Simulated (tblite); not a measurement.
C₄H₁₁BrO₂Si₂.
Numbering: `[CH3:1][O:2][Si:3]([Br:4])(/[CH:5]=[CH:6]/[SiH3:7])[O:8][CH3:9]` (hydrogens: H10, H11, H12 on C1; H13 on C5; H14 on C6; H15, H16, H17 on Si7; H18, H19, H20 on C9)

Computed with GFN2-xTB (tblite), gas phase: L-BFGS steps from a force-field or distance-geometry start until the largest atomic force falls under 0.01 eV/Å.

Step 90: E = -814.7042 eV
```
atom  x, y, z in Å  |  force x, y, z in eV/Å
C1     -1.4179   -2.8154   -0.0620    0.027   0.029   0.010
O2     -1.3222   -1.6602    0.7145    0.008   0.010   0.021
Si3    -0.9345   -0.1543    0.2999   -0.005   0.012  -0.025
Br4    -1.0528    0.8526    2.2505   -0.002  -0.017   0.007
C5      0.8002    0.0726   -0.4019    0.011   0.008   0.006
C6      1.8563    0.5324    0.2660   -0.001   0.015   0.008
Si7     3.5764    0.8079   -0.4517   -0.013  -0.014   0.010
O8     -2.0935    0.4327   -0.6693   -0.008   0.030  -0.006
C9     -2.3783    1.7577   -1.0231    0.008  -0.005   0.008
H10    -0.6340   -2.8439   -0.8197    0.027  -0.020  -0.014
H11    -2.3901   -2.8522   -0.5564   -0.006  -0.018   0.011
H12    -1.3052   -3.6710    0.6055   -0.046   0.011  -0.024
H13     0.9370   -0.1975   -1.4446   -0.024   0.016  -0.019
H14     1.7217    0.7978    1.3095   -0.001   0.033   0.011
H15     4.5359   -0.0310    0.2681   -0.005  -0.015   0.002
H16     3.5610    0.4502   -1.8728    0.006  -0.001  -0.006
H17     3.9182    2.2218   -0.2859   -0.006  -0.001  -0.012
H18    -1.5525    2.1972   -1.5875    0.005  -0.032  -0.004
H19    -3.2776    1.7466   -1.6398    0.023   0.001   0.022
H20    -2.5533    2.3664   -0.1314    0.005  -0.042  -0.005
```

Step 91: E = -814.7049 eV
```
atom  x, y, z in Å  |  force x, y, z in eV/Å
C1     -1.4176   -2.8135   -0.0652    0.025   0.034   0.019
O2     -1.3250   -1.6618    0.7172    0.020   0.015   0.014
Si3    -0.9342   -0.1558    0.3049   -0.005   0.000  -0.040
Br4    -1.0532    0.8509    2.2544   -0.002  -0.010   0.020
C5      0.8020    0.0663   -0.3961   -0.005   0.030   0.001
C6      1.8561    0.5352    0.2688   -0.002   0.020   0.003
Si7     3.5748    0.8106   -0.4535   -0.010  -0.009   0.011
O8     -2.0927    0.4314   -0.6647   -0.013   0.034   0.000
C9     -2.3775    1.7556   -1.0220    0.013  -0.007   0.003
H10    -0.6229   -2.8465   -0.8118    0.029  -0.017   0.000
H11    -2.3818   -2.8393   -0.5747   -0.020  -0.027   0.005
H12    -1.3229   -3.6711    0.6023   -0.044   0.004  -0.033
H13     0.9382   -0.2070   -1.4381   -0.019   0.008  -0.013
H14     1.7191    0.8075    1.3104    0.008   0.028   0.005
H15     4.5348   -0.0311    0.2622   -0.004  -0.013   0.005
H16     3.5558    0.4520   -1.8749    0.003   0.003   0.000
H17     3.9218    2.2244   -0.2898   -0.016  -0.018  -0.012
H18    -1.5541    2.1882   -1.5948    0.011  -0.015   0.000
H19    -3.2799    1.7444   -1.6342    0.019  -0.004   0.029
H20    -2.5459    2.3701   -0.1324    0.011  -0.056  -0.016
```

Problem. Estimate the geometry and energy of step 92. (The exact step hangs on the optimiser's Hessian estimate; all steps are aligned on step 91, rigid shifts and turns removed.)

Solution. E = -814.7057 eV, largest force 0.067 eV/Å
```
atom  x, y, z in Å  |  force x, y, z in eV/Å
C1     -1.4158   -2.8108   -0.0686    0.014   0.028   0.022
O2     -1.3236   -1.6636    0.7208    0.032   0.014  -0.001
Si3    -0.9337   -0.1569    0.3095   -0.003  -0.008  -0.040
Br4    -1.0539    0.8494    2.2583   -0.001  -0.005   0.029
C5      0.8029    0.0633   -0.3911   -0.023   0.053  -0.008
C6      1.8547    0.5402    0.2718   -0.002   0.023  -0.004
Si7     3.5724    0.8128   -0.4549   -0.003  -0.003   0.008
O8     -2.0937    0.4292   -0.6590   -0.018   0.024   0.007
C9     -2.3763    1.7524   -1.0207    0.018  -0.010  -0.007
H10    -0.6125   -2.8495   -0.8066    0.023  -0.008   0.022
H11    -2.3736   -2.8252   -0.5899   -0.028  -0.028  -0.004
H12    -1.3393   -3.6714    0.5969   -0.035  -0.003  -0.035
H13     0.9380   -0.2110   -1.4332   -0.010   0.001   0.000
H14     1.7153    0.8175    1.3120    0.018   0.022  -0.004
H15     4.5302   -0.0332    0.2588   -0.002  -0.010   0.006
H16     3.5486    0.4509   -1.8760    0.002   0.007   0.008
H17     3.9286    2.2258   -0.2963   -0.026  -0.036  -0.010
H18    -1.5536    2.1764   -1.6003    0.018   0.008   0.000
H19    -3.2805    1.7417   -1.6298    0.009  -0.007   0.030
H20    -2.5391    2.3725   -0.1337    0.018  -0.061  -0.021
```

The energy changes by -0.0008 eV. The first-order estimate −F·Δx gives -0.0010 eV and the mean of the old and new forces, exact on a quadratic surface, -0.0008 eV. The step makes an angle of 80° with the force vector and moves no atom by more than 0.022 Å.

What follows is the cost of the whole relaxation. The run took 6.1 s of wall time on one thread of an Intel Xeon at 2.50 GHz, no GPU, shared host with 64 logical CPUs at a one-minute load of 63.
